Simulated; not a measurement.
Species: the dubnium ion Db4+. Configuration: [Rn] 5f14 6d1. Calculated with a radial shooting solver on a logarithmic mesh with Libxc functionals: scalar-relativistic Kohn-Sham, BP86, spin-polarised, spherical densities, finite nucleus; open shells are filled with parallel spins first (spin-orbit coupling, left out, can overturn this in heavy ions); Fermi nuclear charge, rms radius 5.96 fm (estimated from 0.836 A^(1/3) + 0.57 fm).

Normalised radial functions P(r) = r R(r), r in bohr:

r,6p up
0.001589,0.0083
0.002154,0.0132
0.002919,0.0209
0.003924,0.0322
0.005318,0.0494
0.007208,0.0740
0.00969,0.1059
0.01313,0.1449
0.01766,0.1813
0.02393,0.1993
0.03243,0.1692
0.0436,0.0677
0.05909,-0.1023
0.08009,-0.2517
0.1077,-0.2282
0.1459,0.0420
0.1962,0.3381
0.2659,0.2671
0.3604,-0.2324
0.4845,-0.5407
0.6566,-0.1389
0.8828,0.6119
1.196,1.0117
1.622,0.8263
2.18,0.4152
2.955,0.1185
4.004,0.0169
5.384,0.0011

6p up: eigenvalue -76.322 eV, 4 radial nodes at r = 0.0497, 0.141, 0.317, 0.695 bohr, <r> = 1.39 bohr, 90 % of the charge inside 1.98 bohr.

Run time: the calculation behind this took 0.36 s on one thread of Arm Neoverse V2. The host was shared with other jobs, which can slow a run.
